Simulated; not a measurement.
Intended: BrCl, charge +1, doublet, geometry from GFN2-xTB (a state made from the parent by changing its charge; the spin is typed, not shown lowest), B3LYP/pcseg-1.

Here is a job for the program.
Input:
```yaml
crystal:
  periodic: [false, false, false]
  atoms:
    - {symbol: Cl, position_ang: [-0.00000000, -0.00000000, -1.39352932]}
    - {symbol: Br, position_ang: [0.00000000, 0.00000000, 0.67685710]}
basis:
  gaussian:
    orbitals: pcseg-1.json
hamiltonian:
  xc: b3lyp
total_charge: 1
magnetization: {spin_polarized: true, initial_magnetization: 2}
```
The basis file holds pcseg-1 in the JSON format of the Basis Set Exchange.

It wrote (shortened):

```
Error: a molecule whose nuclei and cores have a total charge of 52 cannot have a net charge of 1 together with 2 unpaired electrons
```

### Question
Why isn't this the intended calculation, and what should change?

### Answer
initial_magnetization was given the multiplicity, not the unpaired electrons. The program stops before any SCF cycle: `Error: a molecule whose nuclei and cores have a total charge of 52 cannot have a net charge of 1 together with 2 unpaired electrons`. Mend: 1.
```diff
 total_charge: 1
-magnetization: {spin_polarized: true, initial_magnetization: 2}
+magnetization: {spin_polarized: true, initial_magnetization: 1}
```
The mended run converges to -3033.65723 Eh.
